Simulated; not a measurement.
Program: an electronic-structure code.

Input file:

```yaml
crystal:
  periodic: [false, false, false]
  atoms:
    - { symbol: Si, position_ang: [-1.168886, 1.282614, 1.13221] }
    - { symbol: C, position_ang: [-0.011837, 1.083314, -0.359865] }
    - { symbol: Si, position_ang: [1.087847, -0.428467, -0.271874] }
    - { symbol: C, position_ang: [0.502042, -2.094744, -0.763802] }
    - { symbol: O, position_ang: [1.331209, -1.320278, -1.712346] }
    - { symbol: H, position_ang: [-0.374946, 1.252493, 2.411357] }
    - { symbol: H, position_ang: [-1.909471, 2.591062, 1.061712] }
    - { symbol: H, position_ang: [-2.163735, 0.155592, 1.162815] }
    - { symbol: H, position_ang: [-0.624411, 1.000206, -1.282743] }
    - { symbol: H, position_ang: [0.616944, 1.994641, -0.456237] }
    - { symbol: H, position_ang: [2.285773, -0.265276, 0.610498] }
    - { symbol: H, position_ang: [-0.536774, -2.262073, -1.114909] }
    - { symbol: H, position_ang: [0.986946, -3.023883, -0.401817] }
magnetization:
  spin_polarized: true
  initial_magnetization: 1
basis:
  gaussian: { orbitals: def2-SVP }
hamiltonian:
  xc: pbe
  dispersion: d4
neb:
  order_check: false
  images: 7
  f_tol: 0.05
  max_iterations: 8
  final_atoms:
    - { symbol: Si, position_ang: [-0.84934534, 1.59574601, 1.23472632] }
    - { symbol: C, position_ang: [-0.55667164, 0.75410651, -0.44509918] }
    - { symbol: Si, position_ang: [-0.06488213, -1.04756576, -0.32827447] }
    - { symbol: C, position_ang: [1.48174688, -1.7216893, -1.05113199] }
    - { symbol: O, position_ang: [1.45748902, -1.37493925, 0.38335669] }
    - { symbol: H, position_ang: [0.41311997, 1.58224621, 2.04877743] }
    - { symbol: H, position_ang: [-1.29380103, 3.02032143, 1.03609871] }
    - { symbol: H, position_ang: [-1.92306363, 0.85980127, 1.99118619] }
    - { symbol: H, position_ang: [-1.48645152, 0.83703682, -1.04939381] }
    - { symbol: H, position_ang: [0.24395893, 1.30226873, -0.98536211] }
    - { symbol: H, position_ang: [-1.18272119, -1.9546491, 0.08529399] }
    - { symbol: H, position_ang: [2.15991693, -1.08354615, -1.65475951] }
    - { symbol: H, position_ang: [1.62140576, -2.80393643, -1.25041927] }
  initial_path:
    images:
      - { positions_ang: [[-1.168886, 1.282614, 1.13221], [-0.011837, 1.083314, -0.359865], [1.087847, -0.428467, -0.271874], [0.502042, -2.094744, -0.763802], [1.331209, -1.320278, -1.712346], [-0.374946, 1.252493, 2.411357], [-1.909471, 2.591062, 1.061712], [-2.163735, 0.155592, 1.162815], [-0.624411, 1.000206, -1.282743], [0.616944, 1.994641, -0.456237], [2.285773, -0.265276, 0.610498], [-0.536774, -2.262073, -1.114909], [0.986946, -3.023883, -0.401817]] }
      - { positions_ang: [[-1.08636327, 1.33549268, 1.15059022], [-0.12655196, 0.99678044, -0.37219085], [0.92754093, -0.5079998, -0.2006693], [0.62389737, -2.06140177, -0.87666536], [1.46281274, -1.23200108, -1.49810998], [-0.19657075, 1.42994721, 2.29048262], [-1.84936641, 2.63300922, 1.03318959], [-2.03430419, 0.2759969, 1.3802677], [-0.80892563, 0.88002441, -1.19414519], [0.49326765, 1.85252237, -0.59732621], [1.89558289, -0.4672902, 0.82664388], [-0.28696403, -2.16243822, -1.38539932], [1.00664567, -3.00744117, -0.54166879]] }
      - { positions_ang: [[-1.00384055, 1.38837136, 1.16897045], [-0.24126693, 0.91024689, -0.38451669], [0.76723485, -0.5875326, -0.12946459], [0.74575273, -2.02805954, -0.98952872], [1.59441647, -1.14372416, -1.28387396], [-0.0181955, 1.60740143, 2.16960824], [-1.78926182, 2.67495644, 1.00466717], [-1.90487338, 0.39640181, 1.59772039], [-0.99344026, 0.75984281, -1.10554739], [0.3695913, 1.71040374, -0.73841542], [1.50539279, -0.66930439, 1.04278975], [-0.03715406, -2.06280343, -1.65588965], [1.02634534, -2.99099935, -0.68152058]] }
      - { positions_ang: [[-0.92131782, 1.44125004, 1.18735067], [-0.35598189, 0.82371333, -0.39684254], [0.60692878, -0.6670654, -0.05825989], [0.8676081, -1.99471732, -1.10239208], [1.72602021, -1.05544724, -1.06963794], [0.16017975, 1.78485564, 2.04873386], [-1.72915723, 2.71690366, 0.97614476], [-1.77544257, 0.51680671, 1.81517309], [-1.17795489, 0.63966122, -1.01694958], [0.24591496, 1.56828511, -0.87950463], [1.11520268, -0.87131859, 1.25893563], [0.21265592, -1.96316865, -1.92637997], [1.04604502, -2.97455752, -0.82137237]] }
      - { positions_ang: [[-0.83879509, 1.49412872, 1.2057309], [-0.47069685, 0.73717977, -0.40916838], [0.4466227, -0.7465982, 0.01294481], [0.98946346, -1.96137509, -1.21525544], [1.85762394, -0.96717032, -0.85540192], [0.338555, 1.96230986, 1.92785948], [-1.66905264, 2.75885088, 0.94762234], [-1.64601176, 0.63721162, 2.03262579], [-1.36246952, 0.51947962, -0.92835178], [0.12223861, 1.42616648, -1.02059385], [0.72501258, -1.07333279, 1.47508151], [0.46246589, -1.86353386, -2.19687029], [1.06574469, -2.9581157, -0.96122416]] }
      - { positions_ang: [[-0.84143265, 1.51953304, 1.21297975], [-0.49219055, 0.74141146, -0.41815108], [0.31874649, -0.82184009, -0.07236001], [1.11253432, -1.90145364, -1.17422458], [1.75759021, -1.06911255, -0.54571227], [0.35719624, 1.86729394, 1.95808897], [-1.57523974, 2.82421852, 0.96974143], [-1.71527472, 0.69285903, 2.02226589], [-1.39346502, 0.59886892, -0.95861228], [0.15266869, 1.39519205, -1.01178591], [0.24807914, -1.29366187, 1.12763463], [0.88682865, -1.66853693, -2.0613426], [1.20465996, -2.91957088, -1.03352294]] }
      - { positions_ang: [[-0.84407022, 1.54493736, 1.22022861], [-0.51368425, 0.74564314, -0.42713378], [0.19087029, -0.89708198, -0.15766483], [1.23560517, -1.84153219, -1.13319372], [1.65755648, -1.17105478, -0.23602262], [0.37583748, 1.77227803, 1.98831846], [-1.48142684, 2.88958616, 0.99186053], [-1.78453769, 0.74850645, 2.01190599], [-1.42446052, 0.67825822, -0.98887279], [0.18309877, 1.36421761, -1.00297798], [-0.2288543, -1.51399095, 0.78018775], [1.31119141, -1.47354001, -1.9258149], [1.34357522, -2.88102606, -1.10582172]] }
      - { positions_ang: [[-0.84670778, 1.57034169, 1.22747747], [-0.53517795, 0.74987483, -0.43611648], [0.06299408, -0.97232387, -0.24296965], [1.35867602, -1.78161075, -1.09216285], [1.55752275, -1.27299702, 0.07366704], [0.39447873, 1.67726212, 2.01854795], [-1.38761393, 2.95495379, 1.01397962], [-1.85380066, 0.80415386, 2.00154609], [-1.45545602, 0.75764752, -1.0191333], [0.21352885, 1.33324317, -0.99417005], [-0.70578775, -1.73432002, 0.43274087], [1.73555417, -1.27854308, -1.79028721], [1.48249049, -2.84248125, -1.17812049]] }
      - { positions_ang: [[-0.84934534, 1.59574601, 1.23472632], [-0.55667164, 0.75410651, -0.44509918], [-0.06488213, -1.04756576, -0.32827447], [1.48174688, -1.7216893, -1.05113199], [1.45748902, -1.37493925, 0.38335669], [0.41311997, 1.58224621, 2.04877743], [-1.29380103, 3.02032143, 1.03609871], [-1.92306363, 0.85980127, 1.99118619], [-1.48645152, 0.83703682, -1.04939381], [0.24395893, 1.30226873, -0.98536211], [-1.18272119, -1.9546491, 0.08529399], [2.15991693, -1.08354615, -1.65475951], [1.62140576, -2.80393643, -1.25041927]] }
```

Run as:

```bash
$ dft run input.yaml --threads 2 --pin off --max-ram 3072MiB --backend cpu --events-out ev --progress --plain --runs-dir out
```

**Question.** What happens when this is run?

**Answer.** The input was rejected before any iteration.

```
Error: a molecule whose nuclei and cores have a total charge of 56 cannot have a net charge of 0 together with 1 unpaired electrons
```

Run time: the PBE-D4/def2-SVP path search behind this (13 atoms in its input) lasted 0.03 s of wall time on 2 threads of Arm Neoverse V2. The host was shared, so the time is rough. The program was a development build.
